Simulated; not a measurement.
Consider the substitution at a C–N bond: `CCN(C)C` + `O[SiH2][GeH3]` → `CO[SiH2][GeH3]` + ethylmethylamine.

Calculated with an electronic-structure code (gas phase, PBE0-D4/def2-TZVP geometries, no zero-point term in ΔE). CCSD(T)/CBS adds triple-zeta CCSD(T) − MP2 to the extrapolated MP2 energy (def2 sets, frozen cores). DFT in def2-TZVPP. For Ge outer-core shells are correlated without core-valence functions, which leaves a few kJ/mol of doubt a bond. Scalar relativity is left out up to krypton. One conformer a species, not always the lowest.

| species | B2PLYP energy (Eh) |
| --- | --- |
| `CCN(C)C` | -213.66296 |
| `O[SiH2][GeH3]` | -2444.86338 |
| `CO[SiH2][GeH3]` | -2484.13321 |
| `CCNC` | -174.38196 |

Work out ΔE.

ΔE = (-2484.13321) + (-174.38196) − (-213.66296) − (-2444.86338) = 0.01117 Eh = +29.3 kJ/mol. CCSD(T)/CBS gives +35.3 kJ/mol.

What do rigid-rotor, harmonic-oscillator terms from PBE0-D4/def2-TZVP frequencies (298.15 K, 1 bar) make of the CCSD(T)/CBS value? (Best estimate.)

The program gave: ΔZPE = +1.9 kJ/mol, ΔH = +38.4 kJ/mol, ΔS = 17 J/(mol·K), ΔG = +33.5 kJ/mol.

Largest T1 diagnostic among the species: 0.012.

In def2-TZVPP, CCSD(T) changes the Hartree–Fock value by +16.0 kJ/mol (the triples alone add +1.9 kJ/mol) and MP2 changes it by +21.9 kJ/mol. Leaving LDA and LC-ωPBE aside and taking each functional with its dispersion term where it has one, the values, not all of them listed here, spread over 8.8 kJ/mol, from BLYP-D4 to PBE-QIDH. LDA lies +11.8 kJ/mol from PBE without D4. From BLYP to BHLYP (50 % exact exchange), in def2-TZVPP and without D4, ΔE moves by +4.1 kJ/mol.

Wall-clock times of runs on species here (9 to 16 atoms): BLYP-D4/def2-TZVPP single point (4 runs), 1.7 to 6.5 s each on 2 to 4 threads; PBE0-D4/def2-TZVP vibrational analysis (4 runs), 2 to 3.3 min each on 2 to 4 threads, plus one NVIDIA H100 GPU for one of the runs. The processor was Arm Neoverse V1 (where recorded). Some hosts and some GPUs were shared with other jobs. The program was a development build.
